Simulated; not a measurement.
Reactions of CH4AlFO2 (`[OH][AlH][O]CF`).

Isolated molecules relaxed with PBE0-D4/def2-TZVP; ΔE leaves out vibrations. CBS: MP2 limit from def2 TZ/QZ plus the TZ coupled-cluster correction, frozen cores. This one scheme is used for every species. Functionals use def2-TZVPP. For Br outer-core shells are correlated without core-valence functions, which leaves a few kJ/mol of doubt a bond. Scalar relativity is left out up to krypton. One conformer a species, not always the lowest. Close contacts that the SMILES don't draw, and that count in the energies: F···Al 2.04 Å in `[OH][AlH][S]BF`.

| reaction | PBE0-D4 (kcal/mol) | CCSD(T)/CBS(def2) (kcal/mol) |
| --- | --- | --- |
| `[OH][AlH][O]CF` + `FBS` → `[OH][AlH][S]BF` + `OCF` | 2.9 | 3.3 |
| `[OH][AlH][O]CF` + `O[SiH](O)O` → `O[Si](O)(O)CF` + `[OH][AlH][OH]` | -6.0 | -6.9 |
| `[OH][AlH][O]CF` + `C[SiH2]Br` → `[CH3][AlH][OH]` + `FCO[SiH2]Br` | 13.1 | 12.9 |
| `[OH][AlH][O]CF` + `BO` → `B[O][AlH][OH]` + `OCF` | 1.1 | 1.0 |

Largest T1 diagnostic: 0.014, for `[OH][AlH][S]BF`.

Wall-clock times of runs on species here: PBE0-D4/def2-TZVP vibrational analysis (10 runs), 11 s to 2.9 min each. They ran on 2 to 4 threads of various Arm Neoverse and Intel Xeon processors (where recorded). Some shared hosts; development build.
